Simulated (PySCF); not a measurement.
Members of one series of related molecules.

All values: PBE0/pcSseg-1 (PySCF) at GFN2-xTB geometries, gas phase, one conformer each.

Question: Rank by the lowest Hirshfeld charge on any atom, highest value first.
A. `C/C(=C/C=O)O[SiH2]CF`
B. `[SiH2](CF)O/C(C)=C\CC`
C. `C/C(=C\C[SiH3])O[SiH2]CF`
D. `CC(=O)/C=C(\C)O[SiH2]CF`

Answer: B (-0.185 e), C (-0.198 e), D (-0.239 e), A (-0.251 e).

Question: Rank by HOMO energy, lowest first.
A. `C=C(C)O[SiH2]CF`
B. `CO/C=C(\O[SiH2]CF)C`
C. `C/C(=C/C(=O)O)O[SiH2]CF`
D. `CC/C=C(/C)O[SiH2]CF`
E. `CC(=O)/C=C(\C)O[SiH2]CF`
F. `C/C(=C\O[SiH3])O[SiH2]CF`

Answer: C (-7.52 eV), E (-6.99 eV), A (-6.84 eV), D (-6.44 eV), B (-6.27 eV), F (-6.06 eV).

All values together:

```
                  SMILES                          change      formula  μ (D)  HOMO (eV)  LUMO (eV)  lowest IAO charge (e)  highest IAO charge (e)  lowest Hirshfeld charge (e)  highest Hirshfeld charge (e)
         C=C(C)O[SiH2]CF                          parent     C4H9FOSi   1.94      -6.84       0.25             -0.597 (O)             +1.008 (Si)                   -0.193 (O)                   +0.406 (Si)
 C=C(C)/C=C(\C)O[SiH2]CF  H on C replaced by isopropenyl    C7H13FOSi   2.38      -6.12      -0.52             -0.591 (O)             +0.999 (Si)                   -0.190 (O)                   +0.408 (Si)
     C/C(=C/CO)O[SiH2]CF        H on C replaced by CH2OH   C5H11FO2Si   3.08      -6.81       0.08             -0.602 (O)             +1.011 (Si)                   -0.244 (O)                   +0.413 (Si)
C/C(=C\O[SiH3])O[SiH2]CF        H on C replaced by OSiH3  C4H11FO2Si2   2.16      -6.06       0.16             -0.601 (O)             +1.011 (Si)                   -0.198 (O)                   +0.405 (Si)
C/C(=C\C[SiH3])O[SiH2]CF      H on C replaced by CH2SiH3   C5H13FOSi2   2.18      -6.33       0.33             -0.604 (O)             +1.008 (Si)                   -0.198 (O)                   +0.401 (Si)
   CC#C/C=C(\C)O[SiH2]CF     H on C replaced by propynyl    C7H11FOSi   2.15      -6.12      -0.23             -0.590 (O)             +1.009 (Si)                   -0.189 (O)                   +0.408 (Si)
 C/C(=C/C(=O)O)O[SiH2]CF         H on C replaced by COOH    C5H9FO3Si   3.11      -7.52      -1.13             -0.562 (O)             +1.012 (Si)                   -0.261 (O)                   +0.415 (Si)
     C/C(=C\CF)O[SiH2]CF         H on C replaced by CH2F   C5H10F2OSi   1.62      -6.89       0.05             -0.591 (O)             +1.006 (Si)                   -0.189 (O)                   +0.409 (Si)
 CC(=O)/C=C(\C)O[SiH2]CF        H on C replaced by COCH3   C6H11FO2Si   4.10      -6.99      -1.15             -0.574 (O)             +0.998 (Si)                   -0.239 (O)                   +0.419 (Si)
     CO/C=C(/C)O[SiH2]CF         H on C replaced by OCH3   C5H11FO2Si   3.95      -6.27       0.79             -0.594 (O)             +1.010 (Si)                   -0.193 (O)                   +0.373 (Si)
     CC/C=C(/C)O[SiH2]CF         H on C replaced by C2H5    C6H13FOSi   2.16      -6.44       0.55             -0.598 (O)             +1.005 (Si)                   -0.185 (O)                   +0.407 (Si)
    C/C(=C/C=O)O[SiH2]CF          H on C replaced by CHO    C5H9FO2Si   4.29      -7.05      -1.38             -0.576 (O)             +1.003 (Si)                   -0.251 (O)                   +0.420 (Si)
```

Conformers: `[CH2:1]=[C:2]([CH3:3])[O:4][SiH2:5][CH2:6][F:7]` with C1–C2–O4–Si5 180°, C2–O4–Si5–C6 180°, O4–Si5–C6–F7 180°; `[CH2:1]=[C:2]([CH3:3])/[CH:4]=[C:5](\[CH3:6])[O:7][SiH2:8][CH2:9][F:10]` with C1–C2–C4–C5 -177°, C4–C5–O7–Si8 4°, C5–O7–Si8–C9 66°, O7–Si8–C9–F10 169°; `[CH3:1]/[C:2](=[CH:3]/[CH2:4][OH:5])[O:6][SiH2:7][CH2:8][F:9]` with C2–C3–C4–O5 -113°, C3–C4–O5–H 54°, C1–C2–O6–Si7 -80°, C2–O6–Si7–C8 -62°, O6–Si7–C8–F9 57°; `[CH3:1]/[C:2](=[CH:3]\[O:4][SiH3:5])[O:6][SiH2:7][CH2:8][F:9]` with C2–C3–O4–Si5 180°, C1–C2–O6–Si7 0°, C2–O6–Si7–C8 180°, O6–Si7–C8–F9 180°; `[CH3:1]/[C:2](=[CH:3]\[CH2:4][SiH3:5])[O:6][SiH2:7][CH2:8][F:9]` with C2–C3–C4–Si5 91°, C1–C2–O6–Si7 -10°, C2–O6–Si7–C8 -179°, O6–Si7–C8–F9 180°; `[CH3:1][C:2]#[C:3]/[CH:4]=[C:5](\[CH3:6])[O:7][SiH2:8][CH2:9][F:10]` with C4–C5–O7–Si8 171°, C5–O7–Si8–C9 176°, O7–Si8–C9–F10 178°; `[CH3:1]/[C:2](=[CH:3]/[C:4](=[O:5])[OH:6])[O:7][SiH2:8][CH2:9][F:10]` with C2–C3–C4–O5 -5°, C3–C4–O6–H 180°, C1–C2–O7–Si8 -84°, C2–O7–Si8–C9 -78°, O7–Si8–C9–F10 180°; `[CH3:1]/[C:2](=[CH:3]\[CH2:4][F:5])[O:6][SiH2:7][CH2:8][F:9]` with C2–C3–C4–F5 -57°, C1–C2–O6–Si7 8°, C2–O6–Si7–C8 180°, O6–Si7–C8–F9 180°; `[CH3:1][C:2](=[O:3])/[CH:4]=[C:5](\[CH3:6])[O:7][SiH2:8][CH2:9][F:10]` with C1–C2–C4–C5 180°, C4–C5–O7–Si8 171°, C5–O7–Si8–C9 -69°, O7–Si8–C9–F10 75°; `[CH3:1][O:2]/[CH:3]=[C:4](/[CH3:5])[O:6][SiH2:7][CH2:8][F:9]` with C1–O2–C3–C4 141°, C3–C4–O6–Si7 -4°, C4–O6–Si7–C8 -177°, O6–Si7–C8–F9 -179°; `[CH3:1][CH2:2]/[CH:3]=[C:4](/[CH3:5])[O:6][SiH2:7][CH2:8][F:9]` with C1–C2–C3–C4 -108°, C3–C4–O6–Si7 -178°, C4–O6–Si7–C8 -176°, O6–Si7–C8–F9 91°; `[CH3:1]/[C:2](=[CH:3]/[CH:4]=[O:5])[O:6][SiH2:7][CH2:8][F:9]` with C2–C3–C4–O5 180°, C1–C2–O6–Si7 -3°, C2–O6–Si7–C8 178°, O6–Si7–C8–F9 179°.

Give the shifts from the parent, `C=C(C)O[SiH2]CF`.

```
                  SMILES  change in μ (D)  change in HOMO (eV)  change in LUMO (eV)
 C=C(C)/C=C(\C)O[SiH2]CF            +0.44                +0.72                -0.77
     C/C(=C/CO)O[SiH2]CF            +1.14                +0.03                -0.17
C/C(=C\O[SiH3])O[SiH2]CF            +0.22                +0.78                -0.09
C/C(=C\C[SiH3])O[SiH2]CF            +0.24                +0.51                +0.08
   CC#C/C=C(\C)O[SiH2]CF            +0.21                +0.72                -0.48
 C/C(=C/C(=O)O)O[SiH2]CF            +1.17                -0.68                -1.38
     C/C(=C\CF)O[SiH2]CF            -0.32                -0.05                -0.20
 CC(=O)/C=C(\C)O[SiH2]CF            +2.16                -0.15                -1.40
     CO/C=C(/C)O[SiH2]CF            +2.01                +0.57                +0.54
     CC/C=C(/C)O[SiH2]CF            +0.22                +0.40                +0.30
    C/C(=C/C=O)O[SiH2]CF            +2.35                -0.21                -1.63
```

Cost: 12 timed runs behind this (PBE0/pcSseg-1 NMR shielding; inputs of 16 to 23 atoms) needed 31 to 53 s of wall time each (median 45 s), on one thread of Arm Neoverse N1 or Arm Neoverse V2. The hosts were shared with other jobs, which can slow a run.
